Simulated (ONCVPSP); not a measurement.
**Pseudopotential generation for zirconium: ONCV, LDA (Perdew-Zunger), fully relativistic.**

The input file (ONCVPSP 4.0.1):

```
# ATOM AND REFERENCE CONFIGURATION
# atsym  z   nc   nv     iexc    psfile
  Zr 40.00    6    4        3      upf
#
#   n    l    f
    1    0    2.00
    2    0    2.00
    2    1    6.00
    3    0    2.00
    3    1    6.00
    3    2   10.00
    4    0    2.00
    4    1    6.00
    4    2    2.00
    5    0    2.00
#
# PSEUDOPOTENTIAL AND OPTIMIZATION
# lmax
    3
#
#   l,   rc,      ep,       ncon, nbas, qcut
    0    2.00    0.00    4    7    4.80
    1    1.80    0.00    4    8    8.00
    2    2.60    0.00    4    8    5.90
    3    2.05    0.15    4    8    6.20
#
# LOCAL POTENTIAL
# lloc, lpopt,  rc(5),   dvloc0
    4    5    1.40    0.00
#
# VANDERBILT-KLEINMAN-BYLANDER PROJECTORs
# l, nproj, debl
    0    2    3.20
    1    2    3.50
    2    2    1.70
    3    1    2.60
#
# MODEL CORE CHARGE
# icmod, fcfact, rcfact
    2    0.40    0.60
#
# LOG DERIVATIVE ANALYSIS
# epsh1, epsh2, depsh
   -4.00    5.00    0.02
#
# OUTPUT GRID
# rlmax, drl
    6.00    0.01
#
# TEST CONFIGURATIONS
# ncnf
    4
# nvcnf
#   n    l    f
    4
    4    0    2.00
    4    1    6.00
    4    2    2.00
    5    0    1.00
#
    4
    4    0    2.00
    4    1    6.00
    4    2    2.00
    5    0    0.00
#
    4
    4    0    2.00
    4    1    6.00
    4    2    1.00
    5    0    0.00
#
    4
    4    0    2.00
    4    1    6.00
    4    2    2.50
    5    0    1.50
#
```

Command:

```bash
oncvpspr.x < Zr.dat > Zr.out
```

The program printed (shortened: citation, most of the input echo, consistency checks and plot data are left out):

```
ONCVPSP  (Optimized Norm-Conservinng Vanderbilt PSeudopotential)
relativistic version 4.0.1

#   n    l    f        energy (Ha)
    1    0    2.00    -6.5381682D+02
    2    0    2.00    -9.0597304D+01
    2    1    6.00    -7.9845936D+01    -8.2995579D+01
    3    0    2.00    -1.4825217D+01
    3    1    6.00    -1.1491810D+01    -1.1994027D+01
    3    2   10.00    -6.3881219D+00    -6.4799551D+00
    4    0    2.00    -2.0023874D+00
    4    1    6.00    -1.1728110D+00    -1.2391395D+00
    4    2    2.00    -1.3544889D-01    -1.4021349D-01
    5    0    2.00    -1.6885633D-01

Reference configufation results
  iterations    24
  all-electron total energy (Ha)   -3.59502069D+03

Begin loop to  construct optimized pseudo wave functions
and semi-local pseudopoentials for all angular momenta

Calculating optimized projector #   1

 for l=   0

    Fraction of norm inside rc  0.953675
    Optimizing pswf for qcut=   4.79 a_B^-1,  ecut=  11.48 Ha
    Residual kinetic energy error=  1.88D-04 Ha

    Energy error per electron        Cutoff
         Ha          eV             Ha
         0.01000     0.27211        3.81
         0.00100     0.02721        9.13
         0.00010     0.00272       16.68
         0.00001     0.00027       31.56

Calculating optimized projector #   2

 for l=   0

    Fraction of norm inside rc  0.066320
    Optimizing pswf for qcut=   4.79 a_B^-1,  ecut=  11.48 Ha
    Residual kinetic energy error=  2.08D-04 Ha

    Energy error per electron        Cutoff
         Ha          eV             Ha
         0.01000     0.27211        3.03
         0.00100     0.02721        8.83
         0.00010     0.00272       14.17
         0.00001     0.00027       36.66

   Wellstate for l =  1  n =  6 kap= -2
     eigenvalue =   2.3272
     asymptotic potential =   2.8272
     half-point radius =  3.2048

Calculating optimized projector #   1

 for l=   1

    Fraction of norm inside rc  0.815864
    Optimizing pswf for qcut=   8.01 a_B^-1,  ecut=  32.05 Ha
    Residual kinetic energy error=  1.54D-07 Ha

    Energy error per electron        Cutoff
         Ha          eV             Ha
         0.01000     0.27211        7.38
         0.00100     0.02721       18.02
         0.00010     0.00272       23.11
         0.00001     0.00027       26.73

Calculating optimized projector #   2

 for l=   1

    Fraction of norm inside rc  0.126199
    Optimizing pswf for qcut=   8.01 a_B^-1,  ecut=  32.05 Ha
    Residual kinetic energy error=  2.28D-06 Ha

    Energy error per electron        Cutoff
         Ha          eV             Ha
         0.01000     0.27211        8.64
         0.00100     0.02721       21.21
         0.00010     0.00272       26.09
         0.00001     0.00027       29.89

   Wellstate for l =  1  n =  6 kap=  1
     eigenvalue =   2.2609

Calculating optimized projector #   1

 for l=   1

    Fraction of norm inside rc  0.833631
    Optimizing pswf for qcut=   8.01 a_B^-1,  ecut=  32.05 Ha
    Residual kinetic energy error=  1.46D-07 Ha

    Energy error per electron        Cutoff
         Ha          eV             Ha
         0.01000     0.27211        7.58
         0.00100     0.02721       17.30
         0.00010     0.00272       22.85
         0.00001     0.00027       26.57

Calculating optimized projector #   2

 for l=   1

    Fraction of norm inside rc  0.132278
    Optimizing pswf for qcut=   8.01 a_B^-1,  ecut=  32.05 Ha
    Residual kinetic energy error=  2.40D-06 Ha

    Energy error per electron        Cutoff
         Ha          eV             Ha
         0.01000     0.27211        8.71
         0.00100     0.02721       20.84
         0.00010     0.00272       26.04
         0.00001     0.00027       29.92

   Wellstate for l =  2  n =  6 kap= -3
     eigenvalue =   1.5646
     asymptotic potential =   2.0646
     half-point radius =  4.5628

Calculating optimized projector #   1

 for l=   2

    Fraction of norm inside rc  0.681840
    Optimizing pswf for qcut=   5.90 a_B^-1,  ecut=  17.38 Ha
    Residual kinetic energy error=  4.67D-07 Ha

    Energy error per electron        Cutoff
         Ha          eV             Ha
         0.01000     0.27211        8.76
         0.00100     0.02721       11.48
         0.00010     0.00272       13.60
         0.00001     0.00027       15.46

Calculating optimized projector #   2

 for l=   2

    Fraction of norm inside rc  0.235870
    Optimizing pswf for qcut=   5.90 a_B^-1,  ecut=  17.38 Ha
    Residual kinetic energy error=  1.11D-05 Ha

    Energy error per electron        Cutoff
         Ha          eV             Ha
         0.01000     0.27211       10.57
         0.00100     0.02721       13.26
         0.00010     0.00272       15.54
         0.00001     0.00027       17.70

   Wellstate for l =  2  n =  6 kap=  2
     eigenvalue =   1.5598

Calculating optimized projector #   1

 for l=   2

    Fraction of norm inside rc  0.691140
    Optimizing pswf for qcut=   5.90 a_B^-1,  ecut=  17.38 Ha
    Residual kinetic energy error=  5.02D-07 Ha

    Energy error per electron        Cutoff
         Ha          eV             Ha
         0.01000     0.27211        8.84
         0.00100     0.02721       11.55
         0.00010     0.00272       13.65
         0.00001     0.00027       15.51

Calculating optimized projector #   2

 for l=   2

    Fraction of norm inside rc  0.237631
    Optimizing pswf for qcut=   5.90 a_B^-1,  ecut=  17.38 Ha
    Residual kinetic energy error=  1.18D-05 Ha

    Energy error per electron        Cutoff
         Ha          eV             Ha
         0.01000     0.27211       10.62
         0.00100     0.02721       13.31
         0.00010     0.00272       15.59
         0.00001     0.00027       17.76

   Wellstate for l =  3  n =  4 kap= -4
     eigenvalue =   0.1500
     asymptotic potential =   0.6500
     half-point radius = 15.2236

Calculating optimized projector #   1

 for l=   3

    Fraction of norm inside rc  0.001799
    Optimizing pswf for qcut=   6.20 a_B^-1,  ecut=  19.25 Ha
    Residual kinetic energy error=  2.59D-07 Ha

    Energy error per electron        Cutoff
         Ha          eV             Ha
         0.01000     0.27211        0.67
         0.00100     0.02721        2.93
         0.00010     0.00272        8.51
         0.00001     0.00027       13.43

   Wellstate for l =  3  n =  4 kap=  3
     eigenvalue =   0.1500

Calculating optimized projector #   1

 for l=   3

    Fraction of norm inside rc  0.001800
    Optimizing pswf for qcut=   6.20 a_B^-1,  ecut=  19.25 Ha
    Residual kinetic energy error=  2.60D-07 Ha

    Energy error per electron        Cutoff
         Ha          eV             Ha
         0.01000     0.27211        0.67
         0.00100     0.02721        2.93
         0.00010     0.00272        8.52
         0.00001     0.00027       13.44

Construct Vanderbilt / Kleinmman-Bylander projectors

B matrix Hermiticity error, ll=  0  kap= -1
   1   2    1.3896D-04

  Orthonormal projector coefficients  6.7832E+00  1.3209E+00

B matrix Hermiticity error, ll=  1  kap= -2
   1   2   -3.5976D-04

  Orthonormal projector coefficients  5.7810E+00  9.4341E-01

B matrix Hermiticity error, ll=  1  kap=  1
   1   2   -3.7347D-04

  Orthonormal projector coefficients  5.5370E+00  9.2035E-01

B matrix Hermiticity error, ll=  2  kap= -3
   1   2   -9.0177D-05

  Orthonormal projector coefficients  2.3288E+00 -6.1017E-01

B matrix Hermiticity error, ll=  2  kap=  2
   1   2   -9.1325D-05

  Orthonormal projector coefficients  2.3986E+00 -5.9773E-01

 Orthonormal scalar projector coefficients, l =  1
  5.6987E+00  9.3651E-01  1.4069E-04  9.3212E-06

 Orthonormal spin-orbit projector coefficients, l =  1
  2.0803E-01 -4.0642E-02  1.0908E-02 -3.0356E-04

 Orthonormal scalar projector coefficients, l =  2
  2.3563E+00 -6.0484E-01  9.5141E-05 -6.2462E-06

 Orthonormal spin-orbit projector coefficients, l =  2
 -4.8034E-02  1.2198E-02  3.1581E-03 -2.0343E-04

 Orthonormal scalar projector coefficients, l =  3
 -8.6204E-01 -8.8633E-07

 Orthonormal spin-orbit projector coefficients, l =  3
 -6.5131E-04  3.9103E-04

Model core correction analysis
  based on d2Exc/dn_idn_j

d2excae - all-electron derivatives

   -2.476627D-02   -2.204478D-02   -1.060385D-02   -1.926499D-03
   -2.204486D-02   -2.087924D-02   -1.205617D-02   -2.664664D-03
   -1.060392D-02   -1.205618D-02   -1.387939D-02   -1.048436D-02
   -1.926494D-03   -2.664560D-03   -1.048240D-02   -2.011738D-02

d2excps - pseudofunction derivatives with no core correction

   -4.379807D-02   -3.310987D-02   -1.414421D-02   -3.690023D-03
   -3.311063D-02   -3.148917D-02   -1.708733D-02   -3.754449D-03
   -1.414411D-02   -1.708723D-02   -1.869286D-02   -1.253126D-02
   -3.690491D-03   -3.754291D-03   -1.252835D-02   -2.308960D-02

rms 2nd derivative error    7.264361E-03

amplitude prefactor, scale prefactor
   14.3228    1.1235

d2excps - pseudofunction derivatives with core correction

   -2.822899D-02   -2.641623D-02   -1.298488D-02   -2.279968D-03
   -2.641582D-02   -2.762338D-02   -1.629806D-02   -3.202801D-03
   -1.298453D-02   -1.629786D-02   -1.850877D-02   -1.244394D-02
   -2.279934D-03   -3.202603D-03   -1.244103D-02   -2.295846D-02

rms 2nd derivative error    3.363583E-03

Pseudoatom total energy  -47.460803

Diagnostic tests using Vanderbilt-Kleinman-Bylander pseudopotentials
  relativistic with J = L +/- 1/2 projectors

   l  kap   rcore       rmatch      e in        delta e    norm test   slope test

   0  -1   2.0103116   2.0713490  -2.0023874   0.0000010   1.0001193   1.0001118
   0  -1   2.0103116   2.0713490  -0.1688563   0.0000018   1.0000253   1.0000208

   1  -2   1.8050936   1.8599001  -1.1728110  -0.0000046   1.0000812   1.0000962
   1   1   1.8050936   1.8599001  -1.2391395  -0.0000009   1.0000877   1.0000902
   1  -2   1.8050936   1.8599001   2.3271890   0.0000623   1.0002224   1.0002224
   1   1   1.8050936   1.8599001   2.3064671   0.0000645   1.0002168   1.0002168

   2  -3   2.6000191   2.6789614  -0.1354489  -0.0000010   1.0000287   1.0000373
   2   2   2.6000191   2.6789614  -0.1402135   0.0000004   1.0000317   1.0000242
   2  -3   2.6000191   2.6789614   1.5645511   0.0000167   1.0000789   1.0000789
   2   2   2.6000191   2.6789614   1.5608785   0.0000173   1.0000784   1.0000784

   3  -4   2.0589950   2.1215106   0.1500000   0.0000077   1.0000014   1.0000014
   3   3   2.0589950   2.1215106   0.1499985   0.0000129   1.0000032   1.0000032

Diagnostic tests using Vanderbilt-Kleinman-Bylander pseudopotentials
  relativistic with scalar and spin-orbit non-local projectors

   l  kap   rcore       rmatch      e in        delta e    norm test   slope test

   0  -1   2.0103116   2.0713490  -2.0023874   0.0000010   1.0001193   1.0001118
   0  -1   2.0103116   2.0713490  -0.1688563   0.0000018   1.0000253   1.0000208

   1  -2   1.8050936   1.8599001  -1.1728110  -0.0000375   1.0000841   1.0000721
   1   1   1.8050936   1.8599001  -1.2391395  -0.0000335   1.0000901   1.0000682
   1  -2   1.8050936   1.8599001   2.3271890   0.0000603   1.0002249   1.0002249
   1   1   1.8050936   1.8599001   2.3064671   0.0000613   1.0002200   1.0002200

   2  -3   2.6000191   2.6789614  -0.1354489  -0.0000170   1.0000516   0.9999688
   2   2   2.6000191   2.6789614  -0.1402135  -0.0000161   1.0000559   0.9999584
   2  -3   2.6000191   2.6789614   1.5645511  -0.0000275   1.0000661   1.0000661
   2   2   2.6000191   2.6789614   1.5608785  -0.0000262   1.0000657   1.0000657

   3  -4   2.0589950   2.1215106   0.1500000   0.0000078   1.0000014   1.0000014
   3   3   2.0589950   2.1215106   0.1499985   0.0000131   1.0000032   1.0000032

Ghost test for J = L + 1/2

 Testing for bound ghosts
   n   l    E NL Schr. Eq   E Basis Diag.   E Cutoff

   1   0       -2.002386       -2.002386     47.13
   2   0       -0.168855       -0.134636     47.13

   2   1       -1.172816       -1.172781     93.10

   3   2       -0.135450       -0.134489     50.96

 Testing for highly-localized positive-energy ghosts
       l    <radius>/rc     E Basis Diag.   E Cutoff

Ghost test for J = L - 1/2

 Testing for bound ghosts
   n   l    E NL Schr. Eq   E Basis Diag.   E Cutoff

   1   0       -2.002386       -2.002386     47.13
   2   0       -0.168855       -0.134636     47.13

   2   1       -1.239140       -1.239116     93.10

   3   2       -0.140213       -0.139335     50.96

 Testing for highly-localized positive-energy ghosts
       l    <radius>/rc     E Basis Diag.   E Cutoff

Test configuration 0

   n   l kap    f        eae           eps        diff
   1   0  -1  2.0000 -653.81681929
   2   0  -1  2.0000  -90.59730377
   2   1  -2  4.0000  -79.84593615
   2   1   1  2.0000  -82.99557861
   3   0  -1  2.0000  -14.82521659
   3   1  -2  4.0000  -11.49180986
   3   1   1  2.0000  -11.99402720
   3   2  -3  6.0000   -6.38812187
   3   2   2  4.0000   -6.47995512
   4   0  -1  2.0000   -2.00238737   -2.00238632    1.04E-06
   4   1  -2  4.0000   -1.17281100   -1.17281560   -4.60E-06
   4   1   1  2.0000   -1.23913951   -1.23914040   -8.83E-07
   4   2  -3  1.2000   -0.13544889   -0.13544991   -1.02E-06
   4   2   2  0.8000   -0.14021349   -0.14021306    4.28E-07
   5   0  -1  2.0000   -0.16885633   -0.16885451    1.82E-06

    Total energies and differences
      AE_ref= -3.59502069E+03  AE_tst= -3.59502069E+03  dif=  0.00E+00
      PS_ref= -4.74608027E+01  PS_tst= -4.74608027E+01  dif= -2.84E-14
      PSP excitation error=  2.84E-14

Test configuration 1

   n   l kap    f        eae           eps        diff
   1   0  -1  2.0000 -654.06791837
   2   0  -1  2.0000  -90.84604855
   2   1  -2  4.0000  -80.09483358
   2   1   1  2.0000  -83.24452085
   3   0  -1  2.0000  -15.07414157
   3   1  -2  4.0000  -11.74071039
   3   1   1  2.0000  -12.24293529
   3   2  -3  6.0000   -6.63686032
   3   2   2  4.0000   -6.72869432
   4   0  -1  2.0000   -2.25065958   -2.25211905   -1.46E-03
   4   1  -2  4.0000   -1.42086783   -1.42134458   -4.77E-04
   4   1   1  2.0000   -1.48725287   -1.48780254   -5.50E-04
   4   2  -3  1.2000   -0.37230389   -0.37229949    4.40E-06
   4   2   2  0.8000   -0.37750916   -0.37750898    1.78E-07
   5   0  -1  1.0000   -0.37565124   -0.37574690   -9.57E-05

    Total energies and differences
      AE_ref= -3.59502069E+03  AE_tst= -3.59475052E+03  dif=  2.70E-01
      PS_ref= -4.74608027E+01  PS_tst= -4.71905920E+01  dif=  2.70E-01
      PSP excitation error= -3.44E-05

Test configuration 2

   n   l kap    f        eae           eps        diff
   1   0  -1  2.0000 -654.36196039
   2   0  -1  2.0000  -91.13685567
   2   1  -2  4.0000  -80.38584352
   2   1   1  2.0000  -83.53559278
   3   0  -1  2.0000  -15.36481319
   3   1  -2  4.0000  -12.03133336
   3   1   1  2.0000  -12.53358400
   3   2  -3  6.0000   -6.92728259
   3   2   2  4.0000   -7.01912297
   4   0  -1  2.0000   -2.53857229   -2.54239369   -3.82E-03
   4   1  -2  4.0000   -1.70746276   -1.70874734   -1.28E-03
   4   1   1  2.0000   -1.77412249   -1.77559303   -1.47E-03
   4   2  -3  1.2000   -0.64124055   -0.64129752   -5.70E-05
   4   2   2  0.8000   -0.64699265   -0.64706030   -6.77E-05
   5   0  -1  0.0000   -0.59797547   -0.59797547    0.00E+00

    Total energies and differences
      AE_ref= -3.59502069E+03  AE_tst= -3.59426391E+03  dif=  7.57E-01
      PS_ref= -4.74608027E+01  PS_tst= -4.67037612E+01  dif=  7.57E-01
      PSP excitation error= -2.63E-04

Test configuration 3

   n   l kap    f        eae           eps        diff
   1   0  -1  2.0000 -654.84399191
   2   0  -1  2.0000  -91.62660063
   2   1  -2  4.0000  -80.87501566
   2   1   1  2.0000  -84.02462587
   3   0  -1  2.0000  -15.84875430
   3   1  -2  4.0000  -12.51514761
   3   1   1  2.0000  -13.01758397
   3   2  -3  6.0000   -7.41190619
   3   2   2  4.0000   -7.50381799
   4   0  -1  2.0000   -2.99906613   -2.99999771   -9.32E-04
   4   1  -2  4.0000   -2.15627649   -2.15538289    8.94E-04
   4   1   1  2.0000   -2.22517799   -2.22430718    8.71E-04
   4   2  -3  0.6000   -1.03994120   -1.03828412    1.66E-03
   4   2   2  0.4000   -1.04690141   -1.04519111    1.71E-03
   5   0  -1  0.0000   -0.89582311   -0.89582311    0.00E+00

    Total energies and differences
      AE_ref= -3.59502069E+03  AE_tst= -3.59342538E+03  dif=  1.60E+00
      PS_ref= -4.74608027E+01  PS_tst= -4.58658449E+01  dif=  1.59E+00
      PSP excitation error=  3.53E-04

Test configuration 4

   n   l kap    f        eae           eps        diff
   1   0  -1  2.0000 -653.77601097
   2   0  -1  2.0000  -90.55288115
   2   1  -2  4.0000  -79.80178299
   2   1   1  2.0000  -82.95149607
   3   0  -1  2.0000  -14.78165839
   3   1  -2  4.0000  -11.44824609
   3   1   1  2.0000  -11.95044814
   3   2  -3  6.0000   -6.34427842
   3   2   2  4.0000   -6.43610352
   4   0  -1  2.0000   -1.96191157   -1.96350983   -1.60E-03
   4   1  -2  4.0000   -1.13487369   -1.13544544   -5.72E-04
   4   1   1  2.0000   -1.20071905   -1.20138166   -6.63E-04
   4   2  -3  1.5000   -0.11054858   -0.11058190   -3.33E-05
   4   2   2  1.0000   -0.11497538   -0.11502052   -4.51E-05
   5   0  -1  1.5000   -0.15775403   -0.15776479   -1.08E-05

    Total energies and differences
      AE_ref= -3.59502069E+03  AE_tst= -3.59500135E+03  dif=  1.93E-02
      PS_ref= -4.74608027E+01  PS_tst= -4.74414688E+01  dif=  1.93E-02
      PSP excitation error=  1.03E-05
```

The run took about 4.8 s on one core of a shared server CPU.
